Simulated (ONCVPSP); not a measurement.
# Pseudopotential generation for Ca (Z = 20): ONCV, LDA (Perdew-Zunger), scalar-relativistic.

Input for ONCVPSP 4.0.1:

```
# ATOM AND REFERENCE CONFIGURATION
# atsym  z   nc   nv     iexc    psfile
  Ca 20.00    3    4        3      upf
#
#   n    l    f
    1    0    2.00
    2    0    2.00
    2    1    6.00
    3    0    2.00
    3    1    6.00
    4    0    1.00
    4    1    1.00
#
# PSEUDOPOTENTIAL AND OPTIMIZATION
# lmax
    2
#
#   l,   rc,      ep,       ncon, nbas, qcut
    0    1.70    0.00    3    6    5.50
    1    2.30    0.00    3    6    5.20
    2    2.35    0.04    3    6    4.50
#
# LOCAL POTENTIAL
# lloc, lpopt,  rc(5),   dvloc0
    4    5    1.55    6.00
#
# VANDERBILT-KLEINMAN-BYLANDER PROJECTORs
# l, nproj, debl
    0    2    2.30
    1    2    2.10
    2    2    3.80
#
# MODEL CORE CHARGE
# icmod, fcfact, rcfact
    1    0.45    0.00
#
# LOG DERIVATIVE ANALYSIS
# epsh1, epsh2, depsh
   -3.00    5.00    0.02
#
# OUTPUT GRID
# rlmax, drl
    6.00    0.01
#
# TEST CONFIGURATIONS
# ncnf
    4
# nvcnf
#   n    l    f
    4
    3    0    2.00
    3    1    6.00
    4    0    2.00
    4    1    0.00
#
    4
    3    0    2.00
    3    1    6.00
    4    0    1.00
    4    1    0.00
#
    4
    3    0    2.00
    3    1    6.00
    4    0    0.00
    4    1    0.00
#
    4
    3    0    2.00
    3    1    5.00
    4    0    2.00
    4    1    0.00
#
```

Command:

```bash
oncvpsp.x < Ca.dat > Ca.out
```

The program printed (shortened: citation, most of the input echo, consistency checks and plot data are left out):

```
ONCVPSP  (Optimized Norm-Conservinng Vanderbilt PSeudopotential)
scalar-relativistic version 4.0.1

#   n    l    f        energy (Ha)
    1    0    2.00    -1.4477082E+02
    2    0    2.00    -1.5233158E+01
    2    1    6.00    -1.2346959E+01
    3    0    2.00    -1.7708507E+00
    3    1    6.00    -1.0775518E+00
    4    0    1.00    -1.6714640E-01
    4    1    1.00    -7.3085438E-02

Reference configufation results
  iterations    23
  all-electron total energy (Ha)   -6.78597493D+02

Begin loop to  construct optimized pseudo wave functions
and semi-local pseudopoentials for all angular momenta

Calculating optimized projector #   1

 for l=   0

    Fraction of norm inside rc  0.890813
    Optimizing pswf for qcut=   5.49 a_B^-1,  ecut=  15.07 Ha
    Residual kinetic energy error=  7.00D-05 Ha

    Energy error per electron        Cutoff
         Ha          eV             Ha
         0.01000     0.27211        4.18
         0.00100     0.02721       11.00
         0.00010     0.00272       14.51
         0.00001     0.00027       39.30

Calculating optimized projector #   2

 for l=   0

    Fraction of norm inside rc  0.040253
    Optimizing pswf for qcut=   5.49 a_B^-1,  ecut=  15.07 Ha
    Residual kinetic energy error=  3.83D-05 Ha

    Energy error per electron        Cutoff
         Ha          eV             Ha
         0.01000     0.27211        3.12
         0.00100     0.02721        9.10
         0.00010     0.00272       13.54
         0.00001     0.00027       23.74

Calculating optimized projector #   1

 for l=   1

    Fraction of norm inside rc  0.956083
    Optimizing pswf for qcut=   5.20 a_B^-1,  ecut=  13.51 Ha
    Residual kinetic energy error=  1.41D-05 Ha

    Energy error per electron        Cutoff
         Ha          eV             Ha
         0.01000     0.27211        8.34
         0.00100     0.02721       10.39
         0.00010     0.00272       12.05
         0.00001     0.00027       15.33

Calculating optimized projector #   2

 for l=   1

    Fraction of norm inside rc  0.038885
    Optimizing pswf for qcut=   5.20 a_B^-1,  ecut=  13.51 Ha
    Residual kinetic energy error=  4.68D-06 Ha

    Energy error per electron        Cutoff
         Ha          eV             Ha
         0.01000     0.27211        5.77
         0.00100     0.02721        8.74
         0.00010     0.00272       10.98
         0.00001     0.00027       13.23

WARNING wellstate: localized bound state found for n= 3 l= 2
WARNING this state with energy -0.11882813
WARNING will be used for the first projector

   Wellstate for l =  2  n =  6
     eigenvalue =   3.6812
     asymptotic potential =   4.1812
     half-point radius =  3.7694

Calculating optimized projector #   1

 for l=   2

    Fraction of norm inside rc  0.659459
    Optimizing pswf for qcut=   4.51 a_B^-1,  ecut=  10.15 Ha
    Residual kinetic energy error=  2.04D-03 Ha

    Energy error per electron        Cutoff
         Ha          eV             Ha
         0.01000     0.27211        8.63
         0.00100     0.02721       14.03
         0.00010     0.00272       33.73
         0.00001     0.00027       74.02

Calculating optimized projector #   2

 for l=   2

    Fraction of norm inside rc  0.198843
    Optimizing pswf for qcut=   4.51 a_B^-1,  ecut=  10.15 Ha
    Residual kinetic energy error=  2.18D-01 Ha

    Energy error per electron        Cutoff
         Ha          eV             Ha
         0.01000     0.27211       31.86
         0.00100     0.02721       51.67

Construct Vanderbilt / Kleinmman-Bylander projectors

B matrix Hermiticity error, ll=   0
   1   2    8.3599E-05

  Orthonormal projector coefficients -2.5586E+00  8.7498E-01

B matrix Hermiticity error, ll=   1
   1   2    3.2668E-05

  Orthonormal projector coefficients -3.8782E+00 -7.3626E-01

B matrix Hermiticity error, ll=   2
   1   2    4.6862E-05

  Orthonormal projector coefficients -5.0255E+00 -2.1633E+00

Model core correction analysis
  based on d2Exc/dn_idn_j

d2excae - all-electron derivatives

   -3.812229D-02   -3.478287D-02   -2.385181D-03   -1.211434D-03
   -3.478319D-02   -3.278833D-02   -2.565583D-03   -1.157765D-03
   -2.385279D-03   -2.565674D-03   -9.337037D-04   -2.598758D-04
   -1.211496D-03   -1.157812D-03   -2.598906D-04   -8.783184D-05

d2excps - pseudofunction derivatives with no core correction

   -4.631265D-02   -3.726361D-02   -3.198462D-03   -1.475665D-03
   -3.726441D-02   -3.558374D-02   -2.714207D-03   -1.293289D-03
   -3.198896D-03   -2.714316D-03   -1.003151D-03   -2.749351D-04
   -1.475803D-03   -1.293352D-03   -2.749499D-04   -9.612610D-05

rms 2nd derivative error    2.355262E-03

Polynomial model core charge

d2excps - pseudofunction derivatives with core correction

   -3.577725D-02   -3.312694D-02   -2.301513D-03   -1.222390D-03
   -3.312738D-02   -3.349318D-02   -2.380256D-03   -1.170190D-03
   -2.301584D-03   -2.380338D-03   -9.259262D-04   -2.542100D-04
   -1.222443D-03   -1.170232D-03   -2.542247D-04   -8.877316D-05

rms 2nd derivative error    8.501160E-04

Pseudoatom total energy  -36.471889

Diagnostic tests using Vanderbilt-Kleinman-Bylander pseudopotentials
  1 or more projectors used as specified by nproj input data

   l    rcore       rmatch      e in        delta e   norm test  slope test

   0   1.7091577   1.7610514  -1.7708507   0.0000284   1.0001117   1.0001274
   0   1.7091577   1.7610514  -0.1671464   0.0000020   1.0000283   1.0000260

   1   2.3050543   2.3750408  -1.0775518  -0.0000110   1.0000447   1.0000364
   1   2.3050543   2.3750408  -0.0730854   0.0000008   1.0000176   1.0000139

   2   2.3608755   2.4325568  -0.1188281  -0.0001050   0.9998840   0.9990799
   2   2.3608755   2.4325568   3.6811719   0.0006242   0.9993336   0.9993336

 Testing for bound ghosts
   n   l    E NL Schr. Eq   E Basis Diag.   E Cutoff

   1   0       -1.770822       -1.770809     43.70
   2   0       -0.167144       -0.068021     43.70

   2   1       -1.077563       -1.077140     29.43
   3   1       -0.073085       -0.023816     29.43

   3   2       -0.118933       -0.115809     32.98

 Testing for highly-localized positive-energy ghosts
       l    <radius>/rc     E Basis Diag.   E Cutoff

Test configuration 0

   n   l     f        eae           eps        diff
   1   0  2.0000 -144.77082150
   2   0  2.0000  -15.23315840
   2   1  6.0000  -12.34695947
   3   0  2.0000   -1.77085066   -1.77082222    2.84D-05
   3   1  6.0000   -1.07755180   -1.07756276   -1.10D-05
   4   0  1.0000   -0.16714640   -0.16714443    1.97D-06
   4   1  1.0000   -0.07308544   -0.07308461    8.25D-07

    Total energies and differences
      AE_ref= -6.78597493D+02  AE_tst= -6.78597493D+02  dif=  0.00D+00
      PS_ref= -3.64718889D+01  PS_tst= -3.64718889D+01  dif= -4.97D-14
      PSP excitation error=  4.97D-14

Test configuration 1

   n   l     f        eae           eps        diff
   1   0  2.0000 -144.71966239
   2   0  2.0000  -15.18190054
   2   1  6.0000  -12.29581184
   3   0  2.0000   -1.72070153   -1.72000370    6.98D-04
   3   1  6.0000   -1.02814423   -1.02795071    1.94D-04
   4   0  2.0000   -0.14217520   -0.14215612    1.91D-05

    Total energies and differences
      AE_ref= -6.78597493D+02  AE_tst= -6.78689036D+02  dif= -9.15D-02
      PS_ref= -3.64718889D+01  PS_tst= -3.65634187D+01  dif= -9.15D-02
      PSP excitation error= -1.29D-05

Test configuration 2

   n   l     f        eae           eps        diff
   1   0  2.0000 -144.98081085
   2   0  2.0000  -15.44191952
   2   1  6.0000  -12.55590718
   3   0  2.0000   -1.97692044   -1.97680707    1.13D-04
   3   1  6.0000   -1.28308897   -1.28290941    1.80D-04
   4   0  1.0000   -0.33716067   -0.33715464    6.03D-06

    Total energies and differences
      AE_ref= -6.78597493D+02  AE_tst= -6.78451533D+02  dif=  1.46D-01
      PS_ref= -3.64718889D+01  PS_tst= -3.63259256D+01  dif=  1.46D-01
      PSP excitation error= -3.37D-06

Test configuration 3

   n   l     f        eae           eps        diff
   1   0  2.0000 -145.29404538
   2   0  2.0000  -15.75305771
   2   1  6.0000  -12.86717735
   3   0  2.0000   -2.28096092   -2.28210525   -1.14D-03
   3   1  6.0000   -1.58448998   -1.58449625   -6.26D-06

    Total energies and differences
      AE_ref= -6.78597493D+02  AE_tst= -6.78012374D+02  dif=  5.85D-01
      PS_ref= -3.64718889D+01  PS_tst= -3.58867061D+01  dif=  5.85D-01
      PSP excitation error= -6.37D-05

Test configuration 4

   n   l     f        eae           eps        diff
   1   0  2.0000 -145.36829215
   2   0  2.0000  -15.80125027
   2   1  6.0000  -12.91922689
   3   0  2.0000   -2.24100186   -2.23717176    3.83D-03
   3   1  5.0000   -1.53205091   -1.52133276    1.07D-02
   4   0  2.0000   -0.40497235   -0.40479165    1.81D-04

    Total energies and differences
      AE_ref= -6.78597493D+02  AE_tst= -6.77415452D+02  dif=  1.18D+00
      PS_ref= -3.64718889D+01  PS_tst= -3.52946676D+01  dif=  1.18D+00
      PSP excitation error=  4.82D-03
```

The run took about 4.5 s on one core of a shared server CPU.
